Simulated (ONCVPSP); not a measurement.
# PBE ONCV dataset for chromium (Cr), fully relativistic all-electron reference.

The input file (ONCVPSP 4.0.1):

```
# ATOM AND REFERENCE CONFIGURATION
# atsym  z   nc   nv     iexc    psfile
  Cr 24.00    4    2        4      upf
#
#   n    l    f
    1    0    2.00
    2    0    2.00
    2    1    6.00
    3    0    2.00
    3    1    6.00
    3    2    5.00
#
# PSEUDOPOTENTIAL AND OPTIMIZATION
# lmax
    3
#
#   l,   rc,      ep,       ncon, nbas, qcut
    0    1.65    0.07    4    7    4.00
    1    1.10    0.00    4    7   15.00
    2    1.75    0.00    3    8    9.50
    3    1.40    0.20    4    8    7.50
#
# LOCAL POTENTIAL
# lloc, lpopt,  rc(5),   dvloc0
    4    5    0.75    0.00
#
# VANDERBILT-KLEINMAN-BYLANDER PROJECTORs
# l, nproj, debl
    0    2    0.70
    1    3    0.60
    2    2    2.80
    3    2    3.60
#
# MODEL CORE CHARGE
# icmod, fcfact, rcfact
    0    0.00    0.00
#
# LOG DERIVATIVE ANALYSIS
# epsh1, epsh2, depsh
   -3.00    5.00    0.02
#
# OUTPUT GRID
# rlmax, drl
    6.00    0.01
#
# TEST CONFIGURATIONS
# ncnf
    4
# nvcnf
#   n    l    f
    3
    3    1    6.00
    3    2    5.00
    4    0    1.00
#
    2
    3    1    6.00
    3    2    4.00
#
    2
    3    1    6.00
    3    2    3.00
#
    2
    3    1    6.00
    3    2    2.00
#
```

Command:

```bash
oncvpspr.x < Cr.dat > Cr.out
```

The program printed (shortened: citation, most of the input echo, consistency checks and plot data are left out):

```
ONCVPSP  (Optimized Norm-Conservinng Vanderbilt PSeudopotential)
relativistic version 4.0.1

#   n    l    f        energy (Ha)
    1    0    2.00    -2.1633928D+02
    2    0    2.00    -2.4760094D+01
    2    1    6.00    -2.0743858D+01    -2.1061756D+01
    3    0    2.00    -2.9755328D+00
    3    1    6.00    -1.9157472D+00    -1.9529110D+00
    3    2    5.00    -3.6171935D-01    -3.6466291D-01

Reference configufation results
  iterations    30
  all-electron total energy (Ha)   -1.05028956D+03

Begin loop to  construct optimized pseudo wave functions
and semi-local pseudopoentials for all angular momenta

   Wellstate for l =  0  n =  5 kap= -1
     eigenvalue =   0.0700
     asymptotic potential =   0.5700
     half-point radius =  7.3996

   Wellstate for l =  0  n =  6 kap= -1
     eigenvalue =   0.7700
     asymptotic potential =   1.2700
     half-point radius =  6.1475

Calculating optimized projector #   1

 for l=   0

    Fraction of norm inside rc  0.044084
    Optimizing pswf for qcut=   4.00 a_B^-1,  ecut=   8.00 Ha

optimize: ERROR ps0norm > uunorm, code will stop
```

The run stopped because the continuity conditions at rc already need more norm inside rc than the all-electron wave has, so norm conservation cannot be met.

The run took about 0.2 s on one core of a shared server CPU.
